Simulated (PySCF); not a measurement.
C4H12Ge, charge +1, doublet, at a GFN2-xTB geometry (a state made from the parent by changing its charge; the spin is typed, not shown lowest); HF/6-31G (PySCF).

A correct input:

Here is a job for PySCF.
```python
from pyscf import gto, scf

mol = gto.Mole()
mol.atom = '''
    C    -0.482053   -0.960098   -1.714252
    Ge   -0.000000   -0.000000    0.000000
    C     0.139800    1.926651   -0.601080
    C    -1.385825   -0.697506    1.298383
    C     1.728077   -0.269046    1.016950
    H    -1.456573   -0.643268   -2.075422
    H    -0.497909   -2.026494   -1.505527
    H     0.277744   -0.720833   -2.453556
    H     0.316699    2.538248    0.279643
    H    -0.799655    2.194757   -1.077160
    H     0.956756    2.054798   -1.305834
    H    -2.366905   -0.515818    0.867697
    H    -1.253687   -1.761889    1.472003
    H    -1.266488   -0.156604    2.233419
    H     1.788399   -1.317319    1.297297
    H     2.548115    0.004064    0.358187
    H     1.753504    0.350359    1.909253
'''
mol.basis = '6-31g'
mol.charge = 1
mol.spin = 1
mol.verbose = 4
mol.build()

mf = scf.UHF(mol)
mf.kernel()
```

It converges to -2233.10885 Eh.

Edit:
```diff
 mol.atom = '''
-    C    -0.482053   -0.960098   -1.714252
-    Ge   -0.000000   -0.000000    0.000000
-    C     0.139800    1.926651   -0.601080
-    C    -1.385825   -0.697506    1.298383
-    C     1.728077   -0.269046    1.016950
-    H    -1.456573   -0.643268   -2.075422
-    H    -0.497909   -2.026494   -1.505527
-    H     0.277744   -0.720833   -2.453556
-    H     0.316699    2.538248    0.279643
-    H    -0.799655    2.194757   -1.077160
-    H     0.956756    2.054798   -1.305834
-    H    -2.366905   -0.515818    0.867697
-    H    -1.253687   -1.761889    1.472003
-    H    -1.266488   -0.156604    2.233419
-    H     1.788399   -1.317319    1.297297
-    H     2.548115    0.004064    0.358187
-    H     1.753504    0.350359    1.909253
+C    -0.48205252   -0.96009797   -1.71425244
+Ge   -0.00000000   -0.00000000    0.00000000
+C     0.13979984    1.92665059   -0.60108043
+C    -1.38582476   -0.69750621    1.29838323
+C     1.72807744   -0.26904641    1.01694964
+H    -1.45657332   -0.64326760   -2.07542220
+H    -0.49790885   -2.02649429   -1.50552665
+H     0.27774436   -0.72083335   -2.45355596
+H     0.31669866    2.53824831    0.27964314
+H    -0.79965512    2.19475665   -1.07716035
+H     0.95675581    2.05479757   -1.30583369
+H    -2.36690453   -0.51581762    0.86769691
+H    -1.25368661   -1.76188944    1.47200266
+H    -1.26648825   -0.15660439    2.23341937
+H     1.78839900   -1.31731892
+H     2.54811473    0.00406360    0.35818660
+H     1.75350412    0.35035948    1.90925323
 '''
```

Problem. Predict the outcome of the edited job.

Solution. The z coordinate of atom 15 was lost. The program stops before any SCF cycle: `ValueError: Coordinates error in H     1.78839900   -1.31731892`.

Edit:
```diff
 mol.atom = '''
-    C    -0.482053   -0.960098   -1.714252
-    Ge   -0.000000   -0.000000    0.000000
-    C     0.139800    1.926651   -0.601080
-    C    -1.385825   -0.697506    1.298383
-    C     1.728077   -0.269046    1.016950
-    H    -1.456573   -0.643268   -2.075422
-    H    -0.497909   -2.026494   -1.505527
-    H     0.277744   -0.720833   -2.453556
-    H     0.316699    2.538248    0.279643
-    H    -0.799655    2.194757   -1.077160
-    H     0.956756    2.054798   -1.305834
-    H    -2.366905   -0.515818    0.867697
-    H    -1.253687   -1.761889    1.472003
-    H    -1.266488   -0.156604    2.233419
-    H     1.788399   -1.317319    1.297297
-    H     2.548115    0.004064    0.358187
-    H     1.753504    0.350359    1.909253
+C    -0.91094724   -1.81432222   -3.23946762
+Ge   -0.00000000   -0.00000000    0.00000000
+C     0.26418341    3.64084195   -1.13587739
+C    -2.61882925   -1.31809571    2.45358871
+C     3.26559308   -0.50842403    1.92175630
+H    -2.75252466   -1.21559959   -3.92197955
+H    -0.94091136   -3.82951920   -2.84503304
+H     0.52486077   -1.36217761   -4.63654880
+H     0.59847373    4.79659414    0.52844895
+H    -1.51112917    4.14748898   -2.03553805
+H     1.80800645    3.88300465   -2.46766804
+H    -4.47280132   -0.97475403    1.63970952
+H    -2.36912434   -3.32948850    2.78168188
+H    -2.39331593   -0.29593941    4.22055093
+H     3.37958431   -2.48937198    2.45153592
+H     4.81523897    0.00767909    0.67687458
+H     3.31364255    0.66208346    3.60796571
 '''
```

Problem. What happens when this is run?

Solution. Coordinates in bohr were typed where the program reads ångström. The run doesn't converge: `SCF not converged.`.

Edit:
```diff
 mol.atom = '''
-    C    -0.482053   -0.960098   -1.714252
-    Ge   -0.000000   -0.000000    0.000000
-    C     0.139800    1.926651   -0.601080
-    C    -1.385825   -0.697506    1.298383
-    C     1.728077   -0.269046    1.016950
-    H    -1.456573   -0.643268   -2.075422
-    H    -0.497909   -2.026494   -1.505527
-    H     0.277744   -0.720833   -2.453556
-    H     0.316699    2.538248    0.279643
-    H    -0.799655    2.194757   -1.077160
-    H     0.956756    2.054798   -1.305834
-    H    -2.366905   -0.515818    0.867697
-    H    -1.253687   -1.761889    1.472003
-    H    -1.266488   -0.156604    2.233419
-    H     1.788399   -1.317319    1.297297
-    H     2.548115    0.004064    0.358187
-    H     1.753504    0.350359    1.909253
+C    -0.48205252   -0.96009797   -1.71425244
+Ge   -0.00000000   -0.00000000    0.00000000
+C     0.13979984    1.92665059   -0.60108043
+C    -1.38582476   -0.69750621    1.29838323
+C     1.72807744   -0.26904641    1.01694964
+H    -1.45657332   -0.64326760   -2.07542220
+H    -0.49790885   -2.02649429   -1.50552665
+H     0.27774436   -0.72083335   -2.45355596
+H     0.31669866    2.53824831    0.27964314
+H    -0.79965512    2.19475665   -1.07716035
+H     0.95675581    2.05479757   -1.30583369
+H    -2.36690453   -0.51581762    0.86769691
+H    -1.25368661   -1.76188944    1.47200266
+H     1.78839900   -1.31731892    1.29729694
+H     2.54811473    0.00406360    0.35818660
+H     1.75350412    0.35035948    1.90925323
 '''
```

Problem. Predict the outcome of the edited job.

Solution. The line of atom 14 (H) was lost. The program stops before any SCF cycle: `RuntimeError: Electron number 66 and spin 1 are not consistent`.

Edit:
```diff
 mol.charge = 1
-mol.spin = 1
 mol.build()
```

Problem. What happens when this is run?

Solution. spin was left out for an open shell. The program stops before any SCF cycle: `RuntimeError: Electron number 67 and spin 0 are not consistent`.
